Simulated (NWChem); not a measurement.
AlH5O2; SMILES of its parts O.[OH][AlH2]

```xyz
8

Al     0.7334     0.2753     0.0023
H      1.4630     0.0786    -1.4046
H      1.5583     0.4261     1.3559
O     -0.8687     1.0105    -0.0453
H     -1.1421     1.8168     0.3931
O     -0.3664    -1.4015     0.0819
H     -1.1714    -0.8308     0.0520
H     -0.3616    -1.9407    -0.7197
```
Atoms are numbered in this order, from 1.

Computed with NWChem. Pople sets run with spherical d functions. Structure relaxed at the PBE0/def2-SVP level. B3LYP is NWChem's, with the RPA form of VWN correlation. Ions are spin-unrestricted doublets at the neutral geometry; other ion states weren't tried.

```tsv
level	vertical ionisation energy, ΔSCF (eV)	−ε(HOMO) (eV)	ΔSCF minus −ε(HOMO) (eV)	relative time
B3LYP/6-31G*	9.70	7.09	2.61	2
PBE/6-31G*	9.29	5.89	3.40	2
CAM-B3LYP/6-31G*	9.93	8.70	1.23	5
Hartree-Fock/6-31G*	9.75	10.68	-0.93	1
r2SCAN/6-31G*	9.50	6.25	3.25	2
```

Relative times are rough (shared machine, one core).
